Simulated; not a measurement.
Fr4+, 83 electrons, occupied as [Hg] 6p3 (the NIST ground configuration).

All-electron calculation, scalar-relativistic Kohn-Sham, r2SCAN, spin-polarised, spherical densities, finite nucleus; open shells are filled with parallel spins first (spin-orbit coupling, left out, can overturn this in heavy ions); meta-GGA in the generalised Kohn-Sham scheme; Fermi nuclear charge, rms radius 5.6951 fm. Program: a radial shooting solver on a logarithmic mesh with Libxc functionals.

Energy parts (eV):
part                       energy
total                  -659814.23
kinetic                 759052.96
electron-nucleus      -1653475.89
Hartree                 246232.44
exchange-correlation    -11623.74

Orbitals (lengths in bohr, moments of r in powers of bohr; <r^-3> diverges for s and p1/2; r(max) is where P^2 peaks):
orbital	occ.	eigenvalue (eV)	r(max)	<r^-3>	<r^4>	<1/r>
1s up	1	-101469.5	0.008953	-	2.627e-07	111.3
1s down	1	-101469.3	0.008953	-	2.627e-07	111.3
2s up	1	-18630.30	0.05251	-	0.00003692	26.23
2s down	1	-18630.28	0.05251	-	0.00003692	26.23
2p up	3	-15757.86	0.04426	37610	0.00003198	22.50
2p down	3	-15757.77	0.04426	37610	0.00003198	22.50
3s up	1	-4639.814	0.1482	-	0.001308	9.714
3s down	1	-4639.764	0.1482	-	0.001308	9.713
3p up	3	-3827.045	0.1496	8946	0.001506	8.648
3p down	3	-3826.975	0.1496	8946	0.001506	8.648
3d up	5	-3057.747	0.1222	1038	0.001161	8.063
3d down	5	-3057.674	0.1222	1038	0.001161	8.063
4s up	1	-1161.445	0.3316	-	0.02738	4.206
4s down	1	-1161.306	0.3316	-	0.02738	4.206
4p up	3	-894.3501	0.3516	2274	0.03722	3.751
4p down	3	-894.2111	0.3516	2274	0.03720	3.751
4d up	5	-603.0754	0.3560	237.7	0.04830	3.381
4d down	5	-602.9160	0.3560	237.8	0.04826	3.382
4f up	7	-287.4638	0.3150	51.01	0.06432	3.018
4f down	7	-287.2858	0.3150	51.03	0.06424	3.018
5s up	1	-265.9771	0.7047	-	0.5636	1.834
5s down	1	-265.5717	0.7051	-	0.5651	1.832
5p up	3	-187.0840	0.7819	482.2	0.9435	1.587
5p down	3	-186.8091	0.7827	480.8	0.9375	1.585
5d up	5	-99.0809	0.9046	38.56	2.286	1.277
5d down	5	-98.5802	0.9044	38.97	2.164	1.284
6s up	1	-67.9438	1.563	-	14.49	0.7649
6s down	1	-64.3582	1.538	-	13.56	0.7868
6p up	3	-49.0735	1.839	81.02	27.96	0.6389
6p down	0	-44.7444	1.822	84.95	27.52	0.6478

The highest occupied level is 6p up at -49.073 eV. The spin density at the nucleus is -50.10 e/bohr^3 (1s -4.05, 2s 1.84, 3s 2.63, 4s 2.51, 5s 9.97, 6s -63.00). The density falls to 0.001 e/bohr^3 at r = 3.55 bohr. The electron density at the nucleus is 4.457e+06 e/bohr^3 (large components only). For comparison, the ionisation energy in NIST's Atomic Spectra Database is 50 eV (theoretical). In exact Kohn-Sham theory the highest level is minus the ionisation energy, but local and semilocal functionals leave it too shallow, through self-interaction and a potential that decays too fast; potentials with the right tail come closer. Spin moment in Bohr magnetons: 3. Summed over all electrons, <r^2> = 43.88 bohr^2, which gives a Langevin (diamagnetic) susceptibility term of -34.8 x 10^-6 cm^3/mol.

Time and hardware: the run behind this took 0.35 s (wall time) on one thread (processor not recorded).
